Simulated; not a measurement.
C₁₀H₂F₁₂MoO₆⁺, that is cis-MoO2(hfac)2 with one electron fewer. The state is a doublet with charge 1. Geometry r2SCAN-D4/def2-SVP, that of the neutral singlet; atoms count from 1.

```xyz
31

Mo   -0.474    1.448   -1.579
O    -0.172    3.102   -1.571
O    -1.214    1.135   -3.056
O     0.381    1.215    0.489
C    -0.181    0.822    1.536
C     0.789    0.399    2.649
F     1.585    1.413    2.982
F     1.552   -0.607    2.193
F     0.150   -0.022    3.744
C    -1.572    0.719    1.742
C    -2.452    1.064    0.728
C    -3.965    1.049    0.972
F    -4.466    2.267    0.764
F    -4.257    0.676    2.222
F    -4.548    0.197    0.129
O    -2.159    1.414   -0.466
H    -1.960    0.395    2.706
O     1.411    0.875   -2.029
C     2.145   -0.134   -1.752
C     3.595    0.062   -2.209
F     4.115    1.134   -1.612
F     3.629    0.248   -3.529
F     4.352   -1.000   -1.909
C     1.761   -1.304   -1.115
C     0.407   -1.512   -0.778
C    -0.002   -2.784   -0.019
F    -0.962   -3.431   -0.676
F    -0.480   -2.424    1.184
F     1.026   -3.616    0.169
O    -0.539   -0.727   -1.010
H     2.504   -2.069   -0.899
```

In the def2 sets Mo takes a core potential; there is no spin–orbit coupling. Single mean-field runs in def2-TZVP are fitted with def2-universal-jkfit.

(1) Estimate the Mulliken populations of the heavy atoms from the PBE0/def2-TZVP orbitals of the program.

(2) Where does the spin sit?

(3) And the Mayer bond orders between heavy atoms (over 0.3)?

## Answers

(1) 
```tsv
atom	charge (e)	spin (α − β)	d electrons
Mo1	1.42	-0.06	3.67
O2	-0.36	0.04	–
O3	-0.36	0.04	–
O4	-0.34	0.16	–
C5	0.35	-0.07	–
C6	0.45	0.00	–
F7	-0.10	0.00	–
F8	-0.14	0.00	–
F9	-0.12	0.00	–
C10	-0.32	0.31	–
C11	0.38	-0.03	–
C12	0.45	0.00	–
F13	-0.11	0.00	–
F14	-0.13	0.00	–
F15	-0.11	0.00	–
O16	-0.35	0.13	–
O18	-0.35	0.13	–
C19	0.38	-0.03	–
C20	0.45	0.00	–
F21	-0.11	0.00	–
F22	-0.11	0.00	–
F23	-0.13	0.00	–
C24	-0.32	0.31	–
C25	0.35	-0.07	–
C26	0.45	0.00	–
F27	-0.10	0.00	–
F28	-0.14	0.00	–
F29	-0.12	0.00	–
O30	-0.34	0.16	–
```
Mulliken values depend strongly on the basis.

(2) Summed by element: Mo -0.06, O 0.65, C 0.43, F 0.00, H -0.02, of 1 unpaired in all. Largest on single atoms: C10 0.31, C24 0.31, O4 0.16.

(3) Mo1–O2 2.09 (1.68 Å); Mo1–O3 2.09 (1.68 Å); Mo1–O4 0.36 (2.25 Å); Mo1–O16 0.56 (2.02 Å); Mo1–O18 0.56 (2.02 Å); Mo1–O30 0.36 (2.25 Å); O4–C5 1.50 (1.25 Å); C5–C6 1.00 (1.54 Å); C5–C10 1.22 (1.41 Å); C6–F7 1.19 (1.33 Å); C6–F8 1.12 (1.34 Å); C6–F9 1.17 (1.34 Å); C10–C11 1.30 (1.39 Å); C11–C12 0.99 (1.53 Å); C11–O16 1.39 (1.28 Å); C12–F13 1.18 (1.33 Å); C12–F14 1.16 (1.34 Å); C12–F15 1.17 (1.33 Å); O18–C19 1.39 (1.28 Å); C19–C20 0.99 (1.53 Å); C19–C24 1.30 (1.39 Å); C20–F21 1.18 (1.33 Å); C20–F22 1.18 (1.33 Å); C20–F23 1.16 (1.34 Å); C24–C25 1.23 (1.41 Å); C25–C26 1.00 (1.54 Å); C25–O30 1.49 (1.25 Å); C26–F27 1.19 (1.33 Å); C26–F28 1.11 (1.34 Å); C26–F29 1.17 (1.34 Å).
